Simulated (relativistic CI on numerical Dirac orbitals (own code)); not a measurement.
## Slater and spin-orbit integrals, Mc70+

Calculated at this level of theory: Dirac-Coulomb-Breit CI, separate exchange-only KLI orbitals for each configuration, QED by a radiative potential, unscaled Slater integrals (own radial code, finite nucleus).

Slater integrals F^k, G^k are unscaled and averaged over j, outside the closed core [Ar] 3d10; ζ comes from projecting the Hamiltonian with its Breit term on Σ l·s of the shell.

- 4s²4p⁶4d⁹: ζ(4d) = 555970 cm⁻¹; <r>(4d) = 0.2304, <r^2>(4d) = 0.06095 (bohr units).
- 4s²4p⁶4d⁸4f: F^2(4d,4d) = 428890, F^4(4d,4d) = 291810, ζ(4d) = 555570, F^2(4d,4f) = 435180, F^4(4d,4f) = 281200, G^1(4d,4f) = 413940, G^3(4d,4f) = 294390, G^5(4d,4f) = 219060, ζ(4f) = 126460 cm⁻¹; <r>(4d) = 0.2305, <r^2>(4d) = 0.06101, <r>(4f) = 0.2105, <r^2>(4f) = 0.04998 (bohr units).
- 4s²4p⁵4d¹⁰: ζ(4p) = 5.5439e+06 cm⁻¹; <r>(4p) = 0.2255, <r^2>(4p) = 0.05828 (bohr units).

**Question.** Give the Racah parameters of the d shell in 4s²4p⁶4d⁸4f.

**Answer.** B = F²/49 − 5F⁴/441 = 5444 cm⁻¹ and C = 35F⁴/441 = 23159 cm⁻¹.

Averages of the first 10 configurations, taken without configuration mixing, which lowers the lowest level and can move excited configurations by several eV; other configurations of the list can lie among them:

```csv
Configuration,Parity,States,Average energy above the lowest level (eV)
4s²4p⁶4d⁹,even,10,71.2
4s²4p⁶4d⁸4f,odd,630,576.6
4s²4p⁵4d¹⁰,odd,6,894.6
4s²4p⁵4d⁹4f,even,840,1395.6
4s4p⁶4d¹⁰,even,2,1830.8
4s4p⁶4d⁹4f,odd,280,2331.8
4s²4p⁶4d⁸5s,even,90,1459.3
4s²4p⁶4d⁷4f5s,odd,3360,1963.7
4s²4p⁶4d⁸5p,odd,270,1871.3
4s²4p⁶4d⁸5d,even,450,2238.3
```

Timing: the run behind this needed 1.7 s of wall time on one thread of Arm Neoverse V2. The host was shared with other jobs.
